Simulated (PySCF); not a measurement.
Species: C6H5F3O2.
Bonds: F1–C2, C2–C3 (double), C3–O4, O4–C5, C5–F6, C5–F7, C3–C8, C8–C9, C9–C10 (double), C10–O11, C2–O11. Hydrogens: H12 on C5; H13, H14 on C8; H15 on C9; H16 on C10.

Theory: PBE0-D3(BJ)/def2-SVP geometry optimisation, gas phase (PySCF).

Problem. Give the optimised bond lengths and angles.

Solution. 
```tsv
bond	length (pm)	order
F1–C2	131.3	single
C2=C3	133.8	double
C3–O4	137.6	single
O4–C5	136.5	single
C5–F6	132.7	single
C5–F7	135.0	single
C3–C8	149.7	single
C8–C9	149.9	single
C9=C10	133.3	double
C10–O11	137.0	single
C2–O11	133.9	single
C5–H12	110.5	single
C8–H13, C8–H14	110.6	single
C9–H15	109.2	single
C10–H16	109.0	single
```

Bonds in one row agree within 1 pm and their mean is given. Orders are formal, as drawn. A selection of angles:
```tsv
angle	degrees
F1–C2–C3	123.6
F1–C2–O11	110.8
C3–C2–O11	125.7
C2–C3–O4	120.0
C2–C3–C8	122.1
O4–C3–C8	117.9
C3–O4–C5	115.6
O4–C5–F6	107.0
O4–C5–F7	110.4
F6–C5–F7	108.1
C3–C8–C9	108.9
C8–C9–C10	123.0
C9–C10–O11	124.1
C2–O11–C10	116.2
```

Torsions: F1–C2–C3–O4 -3° (synperiplanar); C2–C3–O4–C5 83° (synclinal); C3–O4–C5–F6 -175° (antiperiplanar); C2–C3–C8–C9 0° (synperiplanar); C3–C8–C9–C10 0° (synperiplanar); C8–C9–C10–O11 0° (synperiplanar); C9–C10–O11–C2 1° (synperiplanar); F1–C2–O11–C10 180° (antiperiplanar). The mirror-image conformer, all signs reversed, is as good.

The C–C distances run from 1.333 Å (C9=C10, drawn double) to 1.499 Å (C8–C9, drawn single), a spread of 0.166 Å. The C–O distances run from 1.339 Å (C2–O11, drawn single) to 1.376 Å (C3–O4, drawn single), a spread of 0.037 Å. The 3 C–F bonds span 1.313 Å (F1–C2, drawn single) to 1.350 Å (C5–F7, drawn single), a spread of 0.037 Å. Of the pairs four or more bonds apart, F7···H14 is among the closest relative to their van der Waals radii: 2.66 Å, 99 % of the sum of Bondi's values. The 6-membered ring C2–C3–C8–C9–C10–O11 has internal angles of 108.9° to 125.7° (sum 720°, against 720° for a flat polygon); it is planar, 0.00 Å rms from its mean plane, widest ring torsion 1°. O11 (cyclic ether oxygen) is bent (angle 116.2°).

Point group: C1 (no symmetry element, even within 0.4 Å). Not checked by PBE0-D3(BJ)/def2-SVP frequencies. One conformer, not necessarily the lowest.

The run took about 26 min of CPU time (one thread, shared machine). These figures are those of the optimisation.
